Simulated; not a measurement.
`C=C[SiH2][SnH3]` + H–F → `[F][SnH3]` + `C=C[SiH3]`  (cleavage of the Sn–Si bond)

Gas-phase electronic energies from the program, PBE0-D4/def2-TZVP geometries. CBS: MP2 limit from def2 TZ/QZ plus the TZ coupled-cluster correction, frozen cores. This one scheme is used for every species. DFT in def2-TZVPP. B3LYP here is the variant with VWN-RPA as its local correlation; programs differ in this. def2 core potentials past Kr. For Sn outer-core shells are correlated without core-valence functions, which leaves a few kJ/mol of doubt a bond. One conformer a species, not always the lowest.

(1) Is it downhill or uphill in electronic energy at CCSD(T)/CBS, and by how much? (Best estimate.)

(2) What do these levels give: PBE-D4, r2SCAN-D4, PBE0-D4, B3LYP-D4, ωB97X-V, r2SCAN, PBE0, B3LYP, HF/def2-TZVPP, CCSD/def2-TZVPP, HF/def2-QZVPP, HF/CBS(def2)? (An estimate is asked.)

Largest T1 diagnostic among the species: 0.014.

Answers

(1) The calculation gave: Downhill: ΔE = -21.1 kJ/mol.

(2) The calculation gave: PBE-D4 -16.2, r2SCAN-D4 -29.1, PBE0-D4 -13.4, B3LYP-D4 -30.5, ωB97X-V -35.6, r2SCAN -30.9, PBE0 -19.1, B3LYP -40.3, HF/def2-TZVPP -54.3, CCSD/def2-TZVPP -24.0, HF/def2-QZVPP -57.9, HF/CBS(def2) -58.4 kJ/mol.

From PBE to PBE0 (25 % exact exchange), in def2-TZVPP and without D4, ΔE moves by +3.3 kJ/mol. The D4 term adds +9.8 kJ/mol with B3LYP and +5.7 kJ/mol with PBE0; it sums over pairs of atoms, weighted by their polarisabilities, and B3LYP, whose exchange is more repulsive, gets the larger term. In def2-TZVPP, CCSD(T) changes the Hartree–Fock value by +33.2 kJ/mol (the triples alone add +3.0 kJ/mol) and MP2 changes it by +37.1 kJ/mol.

Wall-clock times of runs on species here (2 to 12 atoms): CCSD(T)/def2-QZVPP single point, 0.75 s on 2 threads; B3LYP-D4/def2-TZVPP single point (4 runs), 0.25 to 3.6 s each on 2 to 4 threads; PBE0-D4/def2-TZVP relaxation (4 runs), 0.76 to 23 s each on 2 to 4 threads; PBE0-D4/def2-TZVP vibrational analysis (3 runs), 1.2 to 65 s each on 2 threads. The processor was Intel Xeon 6975P-C (where recorded). Some hosts were shared with other jobs. The program was a development build.
